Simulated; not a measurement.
Ideal-gas functions of CH$_{4}$FGeO (`C[O][GeH][F]`) radical at 500 K and 1 bar, from a frequency run at PBE0-D4/def2-TZVP.

Molar mass 123.65 g/mol, point group C1 (symmetry number 1), electronic degeneracy 2, moments of inertia 35.727, 172.51, 200.693 u Å². Harmonic wavenumbers (cm⁻¹, unscaled): 69, 95, 153, 271, 618, 624, 650, 700, 1112, 1175, 1197, 1474, 1488, 1498, 1939, 3006, 3073, 3113.

Use S(trans) = R[1.5 ln M + 2.5 ln T − 1.1517]; rotational temperatures θ = 24.2544 K / I; S(rot) = R[ln(√π/σ · √(T³/θAθBθC)) + 1.5]; for each mode x = 1.438777 ν̃/T, S = R[x/(eˣ − 1) − ln(1 − e⁻ˣ)] and H = RT x/(eˣ − 1); 1 cm⁻¹ = 0.0119627 kJ/mol; R = 8.31446 J/(mol·K).

Question: By hand: the entropy, in J/(mol·K).

Answer: Translation 179.7. Rotation: θ = 0.6789, 0.1406, 0.1209 K, giving 113.3. Vibration, mode by mode: 21.77, 19.12, 15.20, 10.59, 4.54, 4.48, 4.22, 3.77, 1.48, 1.28, 1.21, 0.64, 0.61, 0.60, 0.21, 0.01, 0.01, 0.01, in all 89.8. Electronic 5.8. Sum 388.6 J/(mol·K).

Question: By hand: H − E and G − E in kJ/mol, counted from the electronic energy.

Answer: Zero-point energy ½ × 22255 × 0.0119627 = 133.1; thermal vibration 21.5; translation, rotation and pV give 4 RT = 16.6. H − E = 171.2 kJ/mol, and G − E = 171.2 − 500 × 388.6/1000 = -23.1 kJ/mol.

Vibration gives 23 % of the entropy, 40.9 J/(mol·K) of it from the modes under 150 cm⁻¹: soft modes count most, and the harmonic formula is weakest for them. The sum counts one conformer and one mirror image; others add a mixing term.

Wall-clock times of runs on this molecule (8 atoms): PBE0-D4/def2-TZVP relaxation, 31 s; PBE0-D4/def2-TZVP vibrational analysis, 84 s. They ran on 4 threads of Arm Neoverse V2. The hosts were shared with other jobs. The program was a development build.
